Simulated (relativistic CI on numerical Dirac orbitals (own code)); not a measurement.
**Slater and spin-orbit integrals, No LXXX**

Calculated at this level of theory: Dirac-Coulomb-Breit CI, orbitals from a KLI potential per configuration, QED by a radiative potential, unscaled Slater integrals (own radial code, finite nucleus).

Slater integrals F^k, G^k are unscaled and averaged over j, outside the closed core [Ne]; ζ comes from projecting the Hamiltonian with its Breit term on Σ l·s of the shell.

- 3s2 3p6 3d5: F^2(3d,3d) = 893210, F^4(3d,3d) = 576990, ζ(3d) = 1.0451e+06 cm⁻¹; <r>(3d) = 0.1143, <r^2>(3d) = 0.01512 (bohr units).
- 3s2 3p5 3d6: ζ(3p) = 8.976e+06, F^2(3d,3d) = 892540, F^4(3d,3d) = 576540, F^2(3p,3d) = 778720, G^1(3p,3d) = 828930, G^3(3p,3d) = 551060, ζ(3d) = 1.0401e+06 cm⁻¹; <r>(3p) = 0.1246, <r^2>(3p) = 0.01818, <r>(3d) = 0.1143, <r^2>(3d) = 0.01514 (bohr units).
- 3s2 3p4 3d7: F^2(3p,3p) = 762680, ζ(3p) = 8.9756e+06, F^2(3d,3d) = 891840, F^4(3d,3d) = 576060, F^2(3p,3d) = 778420, G^1(3p,3d) = 829010, G^3(3p,3d) = 551000, ζ(3d) = 1.0351e+06 cm⁻¹; <r>(3p) = 0.1246, <r^2>(3p) = 0.01819, <r>(3d) = 0.1144, <r^2>(3d) = 0.01516 (bohr units).

Task: Give the Racah parameters of the d shell in 3s2 3p6 3d5.

Result: B = F²/49 − 5F⁴/441 = 11687 cm⁻¹ and C = 35F⁴/441 = 45793 cm⁻¹.

Averages of the first 10 configurations, taken without configuration mixing, which lowers the lowest level and can move excited configurations by several eV; other configurations of the list can lie among them:

| Configuration | Parity | States | Average energy above the lowest level (eV) |
| --- | --- | --- | --- |
| 3s2 3p6 3d5 | even | 252 | 657.4 |
| 3s2 3p5 3d6 | odd | 1260 | 1915.5 |
| 3s2 3p4 3d7 | even | 1800 | 3186.3 |
| 3s 3p6 3d6 | even | 420 | 3423.0 |
| 3p6 3d7 | even | 120 | 6205.8 |
| 3s 3p5 3d7 | odd | 1440 | 4678.4 |
| 3s2 3p6 3d4 4s | even | 420 | 4509.7 |
| 3s2 3p6 3d4 4p | odd | 1260 | 5089.2 |
| 3s2 3p4 3d6 4s | even | 6300 | 7011.5 |
| 3s2 3p5 3d5 4s | odd | 3024 | 5754.2 |

Run time: the calculation behind this took 1.3 s of wall time on one thread (processor not recorded).
